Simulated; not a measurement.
A set of 12 reactions (substitution), with CCSD(T)/CBS values in kJ/mol:

| reaction | ΔE |
| --- | --- |
| `C=C(C)CCC` + `F[Si](S)(Cl)Cl` → `CS[Si](F)(Cl)Cl` + `C=CCCC` | 19.8 |
| `C=C([SiH3])OC` + `[NH2][InH][OH]` → `C[NH][InH][OH]` + `C=C(O)[SiH3]` | 11.7 |
| `O=C(S)O[SiH3]` + NH₃ → `NC(=O)S` + `O[SiH3]` | -2.9 |
| `BC(C)CO` + `C[S][Mg][SH]` → `C[S][Mg][S]C` + `BCCO` | 34.2 |
| `BCS` + `[OH][AlH2]` → `[AlH2][O]CS` + BH₃ | 73.4 |
| `CC(C)B(F)F` + `NB(O)O[SiH3]` → `COB(N)O[SiH3]` + `CCB(F)F` | 50.0 |
| `C=C(F)C[SiH3]` + H₂S → `C=C(F)CS` + SiH₄ | 49.0 |
| `C=[C](S)[AlH][OH]` + CH₃OH → `C=C(S)OC` + `[OH][AlH2]` | 63.8 |
| `S=COC=S` + `N[SiH3]` → `[SiH3]NC=S` + `OC=S` | -61.3 |
| `CBBO` + `N[SiH](F)S` → `CS[SiH](N)F` + `BBO` | 56.4 |
| `CCC#CCCC` + `[SiH3][SiH2][TeH]` → `C[Te][SiH2][SiH3]` + `CCC#CCC` | -7.9 |
| `C#CN` + `[SiH3][SeH]` → `C#C[Se][SiH3]` + NH₃ | -25.3 |

Gas-phase electronic energies from the program, PBE0-D4/def2-TZVP geometries. CCSD(T)/CBS is the MP2 limit (def2-TZVPP, def2-QZVPP) plus CCSD(T) − MP2 in def2-TZVPP, frozen cores. This one scheme is used for every species. Functionals use def2-TZVPP. B3LYP here is the variant with VWN-RPA as its local correlation; programs differ in this. Elements past krypton have def2 core potentials. For In, Mg, Se, Te outer-core shells are correlated without core-valence functions, which leaves a few kJ/mol of doubt a bond. Scalar relativity is left out up to krypton. Each species was taken in one conformer, which may not be the lowest. Close contacts that the SMILES don't draw, and that count in the energies: O···B 1.76 Å in `BC(C)CO`; S···Al 2.54 Å in `[AlH2][O]CS`.

Problem. Give the mean, mean absolute and largest difference (level minus CCSD(T)/CBS, kJ/mol) for: PBE-D4, PBE0-D4, B3LYP-D4, ωB97X-V, ωB97M-V, PBE0, B3LYP, HF/def2-TZVPP, SCS-MP2/def2-TZVPP, HF/def2-QZVPP, MP2/def2-QZVPP, SCS-MP2/def2-QZVPP, HF/CBS(def2), CCSD/CBS(def2). (Best estimate.)

Solution. Computed: 
| level | mean | mean absolute | largest |
| --- | --- | --- | --- |
| PBE-D4 | -1.7 | 5.1 | 11.9 |
| PBE0-D4 | -0.7 | 4.8 | 14.4 |
| B3LYP-D4 | -2.5 | 4.8 | 10.9 |
| ωB97X-V | -0.7 | 4.6 | -13.1 |
| ωB97M-V | 0.8 | 3.4 | 10.6 |
| PBE0 | -0.5 | 5.1 | 17.8 |
| B3LYP | -1.9 | 6.2 | 17.0 |
| HF/def2-TZVPP | -3.5 | 9.5 | -31.7 |
| SCS-MP2/def2-TZVPP | -0.6 | 2.7 | -5.9 |
| HF/def2-QZVPP | -3.6 | 9.5 | -32.7 |
| MP2/def2-QZVPP | 0.3 | 2.4 | -8.3 |
| SCS-MP2/def2-QZVPP | -1.2 | 1.9 | -5.6 |
| HF/CBS(def2) | -3.6 | 9.5 | -32.8 |
| CCSD/CBS(def2) | 0.3 | 1.8 | -4.5 |

The largest T1 diagnostic in the set is 0.018, for `S=COC=S` (customary mark 0.02).

CCSD(T)/CBS is a level of theory with its own doubt, and the functionals carry their triple-zeta basis error, so these figures describe this set and don't rank the functionals.

Wall-clock times of runs on species here (3 to 19 atoms): PBE-D4/def2-TZVPP single point (46 runs), 0.2 to 17 s each on 2 to 4 threads, plus one NVIDIA H100 GPU for 4 of the runs; B97M-V/def2-TZVPP single point (37 runs), 0.55 to 46 s each on 2 to 4 threads, plus one NVIDIA H100 GPU for 3 of the runs; MP2/def2-QZVPP single point (34 runs), 4.3 to 34 s each on 2 to 4 threads, plus one NVIDIA H100 GPU for 5 of the runs; PBE0-D4/def2-TZVP vibrational analysis (33 runs), 2.9 s to 3.9 min each on 2 to 4 threads, plus one NVIDIA H100 GPU for one of the runs. They ran on various AMD EPYC, Arm Neoverse and Intel Xeon processors (where recorded). Some hosts and some GPUs were shared, so the times are rough. The program was a development build.
